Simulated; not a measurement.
## A geometry optimisation of CH9AlGaNO with r2SCAN-D4/def2-SVP

The starting geometry of this gas-phase singlet was optimised with GFN2-xTB.

```yaml
atoms:
  - { symbol: C, position_ang: [0.4574, -1.6954, -2.5787] }
  - { symbol: Al, position_ang: [-1.8311, 0.4172, -0.0010] }
  - { symbol: Ga, position_ang: [0.4460, 0.1277, -1.7298] }
  - { symbol: N, position_ang: [-1.3796, 1.0280, -1.8201] }
  - { symbol: O, position_ang: [-0.1320, -0.0801, 0.2175] }
  - { symbol: H, position_ang: [-0.4760, -2.1843, -2.2823] }
  - { symbol: H, position_ang: [0.4921, -1.6584, -3.6694] }
  - { symbol: H, position_ang: [1.2891, -2.3210, -2.2460] }
  - { symbol: H, position_ang: [1.5188, 1.2503, -1.6344] }
  - { symbol: H, position_ang: [0.3659, -0.3811, 0.9781] }
  - { symbol: H, position_ang: [-1.2925, 2.0476, -1.8240] }
  - { symbol: H, position_ang: [-2.0133, 0.8036, -2.5866] }
  - { symbol: H, position_ang: [-2.7110, -0.8524, -0.1123] }
  - { symbol: H, position_ang: [-2.1062, 1.6627, 0.8730] }
```

Task: Where would you expect an optimisation with r2SCAN-D4/def2-SVP to take it?

Result: It keeps its bonds.

The energy falls by 0.20 eV over 18 steps:

```tsv
step	E − E(last) (eV)
1	0.197
3	0.015
5	0.004
7	0.001
9	0.001
10	0.000
12	0.000
14	0.000
16	0.000
18	0.000
```

Final geometry (Å):

```xyz
14

C     0.5124   -1.6145   -2.6277
Al   -1.8751    0.5105    0.0691
Ga    0.4579    0.0958   -1.6701
N    -1.3875    0.9150   -1.7882
O    -0.1901   -0.2422    0.1805
H    -0.4109   -2.1891   -2.4502
H     0.6213   -1.4637   -3.7140
H     1.3629   -2.2319   -2.2971
H     1.5470    1.2163   -1.6039
H     0.3412   -0.4744    0.9486
H    -1.3659    1.9124   -2.0121
H    -1.9768    0.4740   -2.4978
H    -3.0291   -0.5908    0.1095
H    -1.9795    1.8468    0.9371
```

Frequencies at the end are all real (lowest 59 cm⁻¹). Run with an electronic-structure code, 2.6 min on 2 threads of Intel(R) Xeon(R) Processor @ 2.50GHz (Skylake/Cascade Lake), with other jobs on the host.
